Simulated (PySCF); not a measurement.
Molecule: fluorochlorobromomethane, CHBrClF.

Atoms are numbered as in `[F:1][C@@H:2]([Cl:3])[Br:4]` (H(Xn): hydrogen on atom n).

Geometry PBE0-D3(BJ)/def2-SVP throughout; GIAO in PySCF, gas phase, one conformer, non-relativistic; equivalent atoms averaged; functional PBE0.

(1) How do the shifts δ (against CFCl3, TMS, HCl, HBr at the same level) depend on the basis set? (ppm; last column core-seconds on shared hosts with different chips, so compare them loosely)

(2) Which nucleus moves most, in ppm?

(3) Taking the largest basis, pcSseg-2 (192 functions), as the yardstick, rank the others by their worst heavy-atom deviation.

## Answers

(1) 
```
  basis set  functions     F1     C2    Cl3    Br4  H(C2)  core-s
     STO-3G         38  -69.3   95.4   99.0  327.6   4.76     1.6
   pcSseg-0         58  -97.7  129.7  326.4  837.7   7.58     3.3
      6-31G         60  -84.7  114.3  335.4  794.4   7.53     3.5
    cc-pVDZ         78  -79.7  119.1  325.0  776.6   7.33     4.5
     6-31G*         80  -78.6  113.3  321.8  752.7   7.55     4.3
   def2-SVP         83  -78.6  117.4  310.1  782.6   7.31       4
   pcSseg-1        104  -87.4  120.2  365.8  883.4   7.65      14
aug-cc-pVDZ        118  -80.9  116.9  356.9  829.0   7.89       8
    cc-pVTZ        151  -85.0  120.1  345.2  815.6   7.78      12
  def2-TZVP        153  -86.4  120.6  374.0  840.3   7.75     8.9
   pcSseg-2        192  -87.1  123.4  368.6  879.8   7.77      13
```

(2) Br4 (bromine bonded to C): from 327.6 ppm with STO-3G to 883.4 ppm with pcSseg-1. The smallest spread is 3.13 ppm, at H(C2). Proton shifts span only some 12 ppm, so a few tenths of a ppm matter as much there as several ppm in carbon.

(3) pcSseg-1 3.6 ppm (104 functions), def2-TZVP 39.4 ppm (153 functions), pcSseg-0 42.2 ppm (58 functions), aug-cc-pVDZ 50.8 ppm (118 functions), cc-pVTZ 64.2 ppm (151 functions), 6-31G 85.4 ppm (60 functions), def2-SVP 97.2 ppm (83 functions), cc-pVDZ 103.1 ppm (78 functions), 6-31G* 127.1 ppm (80 functions), STO-3G 552.2 ppm (38 functions).

Relativistic effects, spin–orbit coupling among them, are left out; they matter for Br and for the light atoms bonded to it.

A small basis that lands close on one nucleus may do so by chance; judge by the trend and by all nuclei.

Hardware used for the timed runs behind this: one thread of various Arm Neoverse and Intel Xeon processors (where recorded). Some machines were shared with other jobs.
